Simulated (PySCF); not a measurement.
Static response to an electric field

Compound: C2H7F3OSi2.
Structure used (GFN2-xTB), in Å, numbered top down from 1:
```
atom  x, y, z in Å
F1    -2.219    0.921    1.281
C2    -2.229    0.818   -0.050
F3    -1.662    1.932   -0.530
F4    -3.516    0.848   -0.434
C5    -1.539   -0.448   -0.545
O6    -0.245   -0.514   -0.084
Si7    1.115    0.086   -0.790
Si8    2.656   -0.615    0.759
H9    -2.105   -1.302   -0.155
H10   -1.595   -0.443   -1.640
H11    1.175   -0.494   -2.144
H12    0.981    1.529   -1.029
H13    2.529    0.032    2.068
H14    3.990   -0.282    0.248
H15    2.658   -2.060    1.011
```

Level: CAM-B3LYP/def2-SVPD (PySCF), static field, nuclei fixed, core orbitals frozen in the response. The polarisability tensor in these axes (au):

```
x   96.92 -4.53  7.13
y   -4.53 77.84 -2.94
z    7.13 -2.94 83.33
```

Diagonalise the tensor; give its mean and Δα, where Δα² is half the sum of the squared differences of the eigenvalues.

Principal values 76.42, 80.48 and 101.19 au; mean 86.03 au = 12.75 Å³ = 14.18 × 10⁻⁴⁰ C²·m²/J; Δα = 23.01 au (27 % of the mean).

What is the dipole moment, and where does it point?

(0.79, -1.39, -1.27) D, 2.04 D in size, pointing from the negative to the positive side. Measured along this direction, the outermost atoms are F1 at the negative end and H11 at the positive end.

What molar refraction does this α imply?

Lorentz–Lorenz: R = (4π/3)N_A α = 2.5225 cm³/(mol·Å³) × 12.75 Å³ = 32.2 cm³/mol, in the limit of long wavelengths.

Form Σ f/ω² (atomic units) for the 8 lowest TDDFT singlets, given as eV and f, and set it beside the mean polarisability, which is this sum over all singlets: 6.92, 0.0421; 7.12, 0.0111; 7.58, 0.0229; 8.15, 0.0130; 8.24, 0.0132; 8.37, 0.1785; 8.42, 0.0019; 8.53, 0.0609.

They add up to 3.93 au, 4.6 % of the 86.03 au; the largest single term is 1.89 au, from the state at 8.37 eV. Terms in order: 0.65, 0.16, 0.30, 0.15, 0.14, 1.89, 0.02, 0.62 au. Higher excitations give the rest. The strengths listed sum to 0.344.

What depolarisation ratio follows for Rayleigh scattering of linearly polarised light, taking the static tensor?

ρ = 3Δα²/(45ᾱ² + 4Δα²) = 1588.3/(333049 + 2117.8) = 0.00474.

Isolated species at its GFN2-xTB geometry (one conformer only).

Timing: the TDDFT CAM-B3LYP/def2-SVPD run behind this (15 atoms in its input) needed 1.9 min on one thread of Arm Neoverse N1, with a peak memory of 1.1 GiB. The host was shared with other jobs.
